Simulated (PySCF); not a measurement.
In(CNMe)Me3: computed shieldings and shifts

In(CNMe)Me3, C5H12InN, point group C1.

Bonds: In1-C2, In1-C8, In1-C12, In1-C16, C2-N3, N3-C4. C4 carries H5, H6, H7; C8 carries H9, H10, H11; C12 carries H13, H14, H15; C16 carries H17, H18, H19.

GIAO calculations in PySCF 2.14.0 with density-fitted response routines on the PBE0-D3(BJ)/def2-SVP structure: isolated species, scalar relativity only through the core potential, equivalent atoms averaged; basis pcSseg-1 (def2-TZVP on In).

**Question.** Give the isotropic shieldings (ppm) with KT2, PBE0.

**Answer.** 
```tsv
atoms	environment	KT2	PBE0
N3	nitrogen bonded to 2 C	92.9	82.7
C2	carbon bonded to In, N	34.7	19.7
C4	carbon bonded to N, 3 H	156.8	158.6
C8/C12/C16	carbon bonded to In, 3 H	193.8	196.9
H5/H6/H7	hydrogen on a carbon bonded to N	27.85	28.03
H9/H10/H11/H13/H14/H15/H17/H18/H19	hydrogen on a carbon bonded to In	31.54	31.73
HOMO–LUMO gap (eV)	–	3.71	5.74
```

**Question.** And the chemical shifts, against references computed in the same way?

**Answer.** 
```
                             atoms  nucleus, reference    KT2   PBE0
                                N3            15N, NH3  171.4  182.9
                                C2            13C, TMS  148.5  164.7
                                C4            13C, TMS   26.5   25.8
                        C8/C12/C16            13C, TMS  -10.5  -12.5
                          H5/H6/H7             1H, TMS   3.33   3.24
H9/H10/H11/H13/H14/H15/H17/H18/H19             1H, TMS  -0.37  -0.46
```

**Question.** Which part of the shielding of N3 depends on the functional?

**Answer.** Diamagnetic: KT2 341, PBE0 342 ppm; paramagnetic: KT2 -248, PBE0 -259 ppm. The diamagnetic part, set mainly by inner electrons, hardly moves; the paramagnetic part goes with low-lying magnetically allowed excitations and carries the spread.

In is described by an effective core potential, so it has no shielding of its own here; spin–orbit effects on the atoms bonded to it, which can be large, are absent, and the values of these neighbours are rough. Experimental scales use liquid or dissolved standards, which lie at an offset from isolated NH3 (liquid NH3: subtract about 20 ppm). Unscaled 15N shifts of sp2 nitrogen come out 20 to 40 ppm too high even then.

Wall times with 19 atoms in the input: PBE0/pcSseg-1 In:def2-TZVP NMR shielding, 2.7 min; KT2/pcSseg-1 In:def2-TZVP NMR shielding, 3.5 min. They ran on one thread of Intel Xeon at 2.5 GHz. The times give a sense of scale, and aren't a controlled comparison. The hosts were shared with other jobs, which can slow a run.
